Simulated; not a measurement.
Reactions of Al$_{2}$H$_{4}$Se, SMILES `[AlH2][AlH][SeH]`.

Gas-phase electronic energies from the program, PBE0-D4/def2-TZVP geometries. CCSD(T)/CBS is the MP2 limit (def2-TZVPP, def2-QZVPP) plus CCSD(T) − MP2 in def2-TZVPP, frozen cores. Double bonds are as drawn, so ΔE can hold a change between cis and trans. DFT in def2-TZVPP. For Se outer-core shells are correlated without core-valence functions, which leaves a few kJ/mol of doubt a bond. Scalar relativity is left out up to krypton. Each species was taken in one conformer, which may not be the lowest. Close contacts that the SMILES don't draw, and that count in the energies: Al···F 2.01 Å in `FC[SiH2][NH][AlH2]`.

```tsv
reaction	r2SCAN-D4 (kJ/mol)	B2PLYP (kJ/mol)	MP2/CBS(def2) (kJ/mol)	ωB97M-V (kJ/mol)	CCSD(T)/CBS(def2) (kJ/mol)
`[AlH2][AlH][SeH]` + `NCN` → `NC[NH][AlH2]` + `[AlH2][SeH]`	-95	-99	-106	-104	-94
`[AlH2][AlH][SeH]` + `[SiH3][SeH]` → `[AlH2][Se][SiH3]` + `[AlH2][SeH]`	-129	-128	-143	-136	-129
`[AlH2][AlH][SeH]` + `C/C=C/N` → `C/C=C\[NH][AlH2]` + `[AlH2][SeH]`	-100	-104	-113	-109	-100
`[AlH2][AlH][SeH]` + `N[SiH2]F` → `F[SiH2][NH][AlH2]` + `[AlH2][SeH]`	-100	-104	-111	-109	-100
`[AlH2][AlH][SeH]` + `N[SiH2]CF` → `FC[SiH2][NH][AlH2]` + `[AlH2][SeH]`	-128	-125	-138	-137	-127
```

Largest T1 diagnostic: 0.012, for `C/C=C\[NH][AlH2]`.

Wall-clock times of runs on species here (5 to 13 atoms): PBE0-D4/def2-TZVPP single point (12 runs), 1.4 to 4.4 s each on 2 to 4 threads; PBE0-D4/def2-TZVP vibrational analysis (10 runs), 33 s to 3.2 min each on 2 threads. They ran on Arm Neoverse V1 or Arm Neoverse V2 (where recorded). Some hosts were shared with other jobs. The program was a development build.
